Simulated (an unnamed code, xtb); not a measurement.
## Ligand exchange: BBr2Cl + LiCl → BBrCl2 + LiBr

Species: BBr2Cl `ClB(Br)Br`, singlet; LiCl, singlet; BBrCl2 (bromodichloroborane) `ClB(Cl)Br`, singlet; LiBr, singlet. The partners trade Br for Cl: B–Br and Li–Cl bonds give way to B–Cl and Li–Br.

Shapes, held fixed at every level: PBE0-D4/def2-TZVP. Programs: unnamed code, xtb 6.7.1. The zero-point and thermal change to 298 K, harmonic and unscaled (PBE0-D4/def2-TZVP), is +0.5 kJ/mol.

Task: Estimate ΔH(298 K) of this reaction.

Result: The highest level, CCSD(T)/def2-TZVPP, gives ΔH(298 K) = -22.0 kJ/mol; the levels span -42.3 to -22.0. The column of differences is taken from that level and isn't an error. No measured value is set beside it here. Relativity is left out for Br. Outer-core shells of Br, Li are correlated, in sets that cover them unevenly. Core time is wall time times threads, on shared x86 and Arm servers, and rough.

| level | kind | ΔH(298 K) (kJ/mol) | less CCSD(T)/def2-TZVPP | core time (sum over the molecules) |
| --- | --- | --- | --- | --- |
| GFN0-xTB | semi-empirical | -42.3 | -20.3 | – |
| HF/def2-SVP | Hartree–Fock | -36.5 | -14.5 | – |
| r2SCAN0-D4/def2-TZVPP | global hybrid | -26.0 | -4.0 | 27 s |
| wB97M-V/def2-TZVPP | range-separated hybrid | -25.2 | -3.2 | 54 s |
| wB97X-V/def2-TZVPP | range-separated hybrid | -24.7 | -2.7 | 39 s |
| B2PLYP/def2-TZVPP | double hybrid | -23.5 | -1.5 | 27 s |
| CCSD/def2-SVP | coupled cluster or CI | -39.5 | -17.5 | – |
| CCSD(T)/def2-TZVPP | coupled cluster or CI | -22.0 | 0.0 | 76 s |

Time and hardware: 45 timed runs behind this, on 1 to 4 threads of various AMD EPYC and Arm Neoverse processors (where recorded), plus one NVIDIA H100 GPU for one of the runs. For example: PBE0-D4/def2-TZVP vibrational analysis in the unnamed code (4 runs, 2 to 4 atoms), 4 to 44 s each on 2 to 4 threads. Some hosts and some GPUs were shared, and the unnamed code was a development build.
